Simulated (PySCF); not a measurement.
**The 28-electron isoelectronic series, non-relativistic**

All values are computed (PySCF 2.14, energy differences of UHF-based or UKS calculations, no spin-orbit coupling). Each ion has its own even-tempered basis scaled to its charge (17s11p8d4f3g for the first); frozen: [Ne]. Ionisation energies in eV.

```tsv
ion	configuration	UHF	LDA	PBE	PBE0	r2SCAN	MP2 (outer shells)	NIST (with spin-orbit, Breit and QED)
Er⁴⁰⁺	[Ar] 3d10 (1S)	3175.2	3173.3	3172.5	3173.8	3174.2	3176.8	3157 ± 4 (t)
Yb⁴²⁺	[Ar] 3d10 (1S)	3462.6	3460.5	3459.7	3461.1	3461.4	3464.3	3443 ± 4 (t)
Hf⁴⁴⁺	[Ar] 3d10 (1S)	3762.2	3759.8	3759.1	3760.4	3760.9	3763.8	3741 ± 4 (t)
W⁴⁶⁺	[Ar] 3d10 (1S)	4073.9	4071.2	4070.5	4072.0	4072.4	4075.5	4057 ± 3
Os⁴⁸⁺	[Ar] 3d10 (1S)	4397.7	4394.8	4394.1	4395.6	4396.0	4399.3	4374 ± 4 (t)
Pt⁵⁰⁺	[Ar] 3d10 (1S)	4733.6	4730.5	4729.8	4731.3	4731.8	4735.2	4715 ± 4
Hg⁵²⁺	[Ar] 3d10 (1S)	5081.7	5078.3	5077.6	5079.2	5079.8	5083.3	5055 ± 4 (t)
Pb⁵⁴⁺	[Ar] 3d10 (1S)	5441.9	5438.2	5437.5	5439.2	5439.8	5443.5	5414 ± 5 (t)
Po⁵⁶⁺	[Ar] 3d10 (1S)	5814.1	5810.3	5809.6	5811.3	5811.9	5815.7	5785 ± 5 (t)
At⁵⁷⁺	[Ar] 3d10 (1S)	6004.9	6000.9	6000.2	6002.0	6002.5	6006.5	5976 ± 6 (t)
```

Each ion has its own basis, so a series isn't perfectly smooth.

NIST values marked (s) are semi-empirical, (t) theoretical. Open shells are high-spin determinants of the terms that Hund's rules give.

All relativistic terms are absent from the calculated values; where these lie close to NIST, scalar and spin-orbit shifts of opposite sign can cancel.
